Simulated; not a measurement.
Computed with an electronic-structure code on PBE0-D4/def2-TZVP structures; ΔE is electronic, products minus reactants. CCSD(T)/CBS is the MP2 limit (def2-TZVPP, def2-QZVPP) plus CCSD(T) − MP2 in def2-TZVPP, frozen cores. This one scheme is used for every species. Scalar relativity is left out up to krypton. Each species was taken in one conformer, which may not be the lowest.

Consider the ligand exchange at a Zn–C bond: `O=C[CH2][ZnH]` + `O[SiH2]F` → `F[SiH2][O][ZnH]` + `CC=O`.

`O=C[CH2][ZnH]`:

Cartesian coordinates in Å:
```
O 0.719 1.806 -0.805
C 0.544 0.614 -0.901
C -0.566 -0.137 -0.298
Zn -0.049 -0.655 1.532
H 1.280 -0.008 -1.460
H -1.454 0.491 -0.183
H -0.796 -1.049 -0.854
H 0.322 -1.062 2.967
```

`O[SiH2]F`:

Z-matrix (Å, degrees):
```
Si
F 1 1.596
O 1 1.630 2 111.0
H 1 1.482 2 106.0 3 121.4
H 1 1.474 2 108.2 3 -116.3
H 3 0.958 1 119.1 2 71.8
```

`F[SiH2][O][ZnH]`:

```xyz
7

F    -1.691   -0.026    0.910
Si   -0.914   -0.551   -0.394
O     0.599   -0.022   -0.388
Zn    1.787    0.930    0.521
H    -0.961   -2.032   -0.337
H    -1.659   -0.025   -1.563
H     2.839    1.728    1.251
```

`CC=O`:

Z-matrix (Å, degrees):
```
C
C 1 1.494
H 1 1.089 2 111.0
H 1 1.095 2 109.4 3 121.8
H 1 1.095 2 109.4 3 -121.8
O 2 1.200 1 124.8 3 -0.1
H 2 1.113 1 115.0 3 179.9
```

| species | HF/def2-TZVPP energy (Eh) |
| --- | --- |
| `O=C[CH2][ZnH]` | -1930.76104 |
| `O[SiH2]F` | -465.19472 |
| `F[SiH2][O][ZnH]` | -2243.01311 |
| `CC=O` | -152.98136 |

(1) Work out ΔE.

Largest T1 diagnostic among the species: 0.016.

Results:

(1) ΔE = (-2243.01311) + (-152.98136) − (-1930.76104) − (-465.19472) = -0.03871 Eh = -24.3 kcal/mol. CCSD(T)/CBS gives -20.1 kcal/mol.

In def2-TZVPP, CCSD(T) changes the Hartree–Fock value by +4.4 kcal/mol (the triples alone add +0.9 kcal/mol) and MP2 changes it by +5.2 kcal/mol. From PBE to PBE0 (25 % exact exchange), in def2-TZVPP and without D4, ΔE moves by −1.1 kcal/mol.

Wall-clock times of runs on species here (6 to 8 atoms): PBE0-D4/def2-TZVPP single point (4 runs), 0.75 to 2.9 s each on 2 to 4 threads; MP2/def2-QZVPP single point, 7.5 s on 2 threads; PBE0-D4/def2-TZVP relaxation (4 runs), 11 to 41 s each on 2 to 4 threads; CCSD(T)/def2-TZVPP single point (2 runs), 8.5 to 16 s each on 2 to 4 threads; PBE0-D4/def2-TZVP vibrational analysis (3 runs), 21 to 86 s each on 2 to 4 threads. They ran on various AMD EPYC and Arm Neoverse processors (where recorded). Some hosts were shared with other jobs. The program was a development build.
